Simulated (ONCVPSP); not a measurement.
# Pd ONCV: all-electron and pseudo phase curves

```json
{
  "Element": "palladium",
  "Generator": "ONCVPSP 4.0.1",
  "Type": "optimised norm-conserving Vanderbilt (ONCV)",
  "Functional": "PBE",
  "Relativity": "fully relativistic",
  "Frozen core": "[Ar] 3d10",
  "Valence charge": "18",
  "Reference configuration": "4s2 4p6 4d10",
  "Partial waves": "4s: rc 1.45 bohr, ncon 4, nbas 9, qcut 7.9 1/bohr, 2 projectors, debl 2.7 Ha; 4p: rc 1.15 bohr, ncon 3, nbas 7, qcut 8 1/bohr, 2 projectors, debl 3.3 Ha; 4d: rc 1.35 bohr, ncon 5, nbas 10, qcut 7.7 1/bohr, 2 projectors, debl 0.8 Ha",
  "Local potential": "polynomial inside 1.05 bohr (lpopt 5, dvloc0 2 Ha)",
  "Core correction": "none"
}
```

Open shells are filled in proportion to 2j + 1.

In the s channel the program set the typed energies aside and used -3.134, 0.250 Ha.

The phase is arctan(r·R′/R) of the radial function R(r), unwrapped; energies in Ha, scanned from -5 to 5 Ha. A pole is an energy at which the radial function vanishes at the test radius. The pseudo phase is shifted by a multiple of π to meet the all-electron one at the reference energy, and phase errors are pseudo minus all-electron; the curves can meet again beyond the range given. Levels narrower than the energy grid can be missing from the lists of poles.

Task: For each channel, where are the poles, and over which energies does the pseudopotential scatter like the atom?

Result:

| channel | radius (bohr) | reference energy (Ha) | poles, all-electron | poles, pseudo | unbroken range about the reference energy with phases within 0.05 rad | phase error 1 Ha above the reference energy (rad) |
| --- | --- | --- | --- | --- | --- | --- |
| s | 1.47 | -3.13 | -2.41 | -2.41 | the whole range | -0.000 |
| p3/2 | 1.16 | -1.83 | 1.74 | 1.74 | the whole range | +0.000 |
| p1/2 | 1.16 | -1.99 | 1.30 | 1.30 | the whole range | +0.000 |
| d5/2 | 1.37 | -0.14 | 2.24 | 2.24 | the whole range | +0.000 |
| d3/2 | 1.37 | -0.16 | 2.17 | 2.17 | the whole range | +0.000 |

Phases in the s channel:

| E (Ha) | all-electron | pseudo |
| --- | --- | --- |
| -4.96 | 1.023 | 1.023 |
| -4.48 | 0.787 | 0.786 |
| -4.00 | 0.097 | 0.097 |
| -3.52 | -0.955 | -0.955 |
| -3.04 | -1.369 | -1.369 |
| -2.56 | -1.536 | -1.536 |
| -2.08 | -1.631 | -1.631 |
| -1.60 | -1.699 | -1.699 |
| -1.12 | -1.758 | -1.758 |
| -0.64 | -1.816 | -1.816 |
| -0.16 | -1.881 | -1.881 |
| 0.32 | -1.963 | -1.963 |
| 0.80 | -2.075 | -2.075 |
| 1.28 | -2.246 | -2.246 |
| 1.76 | -2.531 | -2.533 |
| 2.24 | -2.997 | -3.002 |
| 2.72 | -3.545 | -3.555 |
| 3.20 | -3.944 | -3.954 |
| 3.68 | -4.178 | -4.188 |
| 4.16 | -4.320 | -4.329 |
| 4.64 | -4.412 | -4.422 |

Timing: the ONCVPSP run behind this took 7 s on one thread (processor not recorded).
